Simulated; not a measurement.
The same atomization along the group F, Br, I.

Calculated with an electronic-structure code (gas phase, PBE0-D4/def2-TZVP geometries, no zero-point term in ΔE). CBS: MP2 limit from def2 TZ/QZ plus the TZ coupled-cluster correction, frozen cores. This one scheme is used for every species, atoms too. Functionals use def2-TZVPP. Open shells (•) are unrestricted, without spin–orbit coupling. Spin–orbit coupling would lower the free atoms: a little for B, C, F; clearly for Br; strongly for I. def2 core potentials past Kr. For Br, I outer-core shells are correlated without core-valence functions, so the limit isn't a true one: a few kJ/mol of doubt a bond, and 10 to 20 or more in all where bonds break to atoms. Scalar relativity is left out up to krypton. One conformer a species, not always the lowest.

```
                            reaction  ωB97X-V (eV)  CCSD/CBS(def2) (eV)  CCSD(T)/CBS(def2) (eV)
  `C=C(F)BC` → B• + 3 C• + F• + 6 H•         45.83                45.00                   45.64
`C=C(Br)BC` → B• + 3 C• + Br• + 6 H•         44.04                43.32                   43.98
  `C=C(I)BC` → B• + 3 C• + I• + 6 H•         43.48                42.81                   43.50
```

Largest T1 diagnostic: 0.014, for B•.

For atomizations the MP2-based limit and the directly extrapolated one differ by several kJ/mol either way, and by 10 to 25 for some Ge, Se and Sn compounds, so smaller differences from it don't rank the levels.

Wall times of runs on species here (11 atoms): PBE0-D4/def2-TZVPP single point (3 runs), 1.1 to 2.7 s each; wB97X-V/def2-TZVPP single point (3 runs), 2.9 to 6.5 s each; PBE0-D4/def2-TZVP vibrational analysis (2 runs), 59 s to 2.3 min each; CCSD(T)/def2-TZVPP single point (3 runs), 29 s to 2.4 min each. They ran on 4 threads of various AMD EPYC and Intel Xeon processors. The hosts were shared, and the program was a development build.
